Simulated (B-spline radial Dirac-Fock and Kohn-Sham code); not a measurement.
# Magnetic form factor of the 4f shell of Th⁴⁰⁺

System: the Th⁴⁰⁺ ion, configuration [Kr] 4d10 4f4.

Model: relativistic Hartree-Fock (Dirac-Fock) wave functions, averaged over the configuration. Program: an atomic code on a B-spline grid. ⟨j_K⟩ is the integral of the 4f radial density with the spherical Bessel function j_K(4πsr), s = sin θ/λ.

Hund's rules give S = 2, L = 6, J = 4 for 4f4, so g = 0.600, and the dipole approximation is F = ⟨j0⟩ + C₂⟨j2⟩ with C₂ = (2 − g)/g = 2.333.

| s (Å⁻¹) | ⟨j0⟩ | ⟨j2⟩ | ⟨j4⟩ | ⟨j6⟩ | F (dipole) |
| --- | --- | --- | --- | --- | --- |
| 0 | 1.0000 | 0.0000 | 0.0000 | 0.0000 | 1.0000 |
| 0.07 | 0.9959 | 0.0017 | 0.0000 | 0.0000 | 0.9997 |
| 0.08 | 0.9946 | 0.0022 | 0.0000 | 0.0000 | 0.9996 |
| 0.1 | 0.9916 | 0.0034 | 0.0000 | 0.0000 | 0.9994 |
| 0.12 | 0.9879 | 0.0048 | 0.0000 | 0.0000 | 0.9992 |
| 0.15 | 0.9812 | 0.0075 | 0.0000 | 0.0000 | 0.9987 |
| 0.18 | 0.9730 | 0.0108 | 0.0000 | 0.0000 | 0.9981 |
| 0.21 | 0.9634 | 0.0145 | 0.0001 | 0.0000 | 0.9973 |
| 0.26 | 0.9444 | 0.0220 | 0.0002 | 0.0000 | 0.9957 |
| 0.31 | 0.9218 | 0.0307 | 0.0004 | 0.0000 | 0.9936 |
| 0.37 | 0.8905 | 0.0428 | 0.0008 | 0.0000 | 0.9903 |
| 0.45 | 0.8421 | 0.0610 | 0.0016 | 0.0000 | 0.9843 |
| 0.54 | 0.7804 | 0.0835 | 0.0032 | 0.0001 | 0.9751 |
| 0.65 | 0.6973 | 0.1123 | 0.0062 | 0.0002 | 0.9594 |
| 0.78 | 0.5933 | 0.1459 | 0.0117 | 0.0006 | 0.9338 |
| 0.94 | 0.4649 | 0.1824 | 0.0214 | 0.0016 | 0.8905 |
| 1.13 | 0.3237 | 0.2138 | 0.0369 | 0.0039 | 0.8225 |
| 1.36 | 0.1824 | 0.2306 | 0.0591 | 0.0090 | 0.7205 |

Radial moments of the shell: ⟨r²⟩ = 0.1147, ⟨r⁴⟩ = 0.02099, ⟨r⁶⟩ = 0.005630 in powers of bohr.

Values without a named source are computed, but for edge energies of neutral atoms, which are taken from tables.
